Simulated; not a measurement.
Trend from Cr+ to Sg+: ionisation energy by Delta-SCF between NIST ground configurations, and size. All-electron calculation, scalar-relativistic Kohn-Sham, PBE, spin-polarised, spherical densities, finite nucleus; open shells are filled with parallel spins first (spin-orbit coupling, left out, can overturn this in heavy ions); Fermi nuclear charge, rms radius of each element as measured or else 0.836 A^(1/3) + 0.57 fm. Program: a radial shooting solver on a logarithmic mesh with Libxc functionals.

species      configuration  IE (eV)  NIST (eV)       kind  -e(HOMO) (eV)  outermost  <r> outermost (bohr)
Cr+               [Ar] 3d5   17.254     16.486       exp.    10.926 (3d)         3d                  1.38
Mo+               [Kr] 4d5   16.538       16.2  semi-emp.    11.424 (4d)         4d                  1.87
W+       [Xe] 4f14 5d4 6s1   16.485       16.4  semi-emp.    12.750 (5d)         6s                  2.90
Sg+      [Rn] 5f14 6d3 7s2   16.686       17.1  semi-emp.    12.561 (6d)         7s                  2.84

Reference values: NIST Atomic Spectra Database (exp. = measured, semi-emp. = semi-empirical, theory = theoretical value adopted there). Open shells are spherical and high-spin; term and fine-structure splittings are not resolved. Spin-orbit splitting is averaged out at the scalar-relativistic level.

Run times: 8 timed runs behind this needed 0.15 to 0.39 s of wall time each (median 0.24 s), on one thread (processor not recorded).
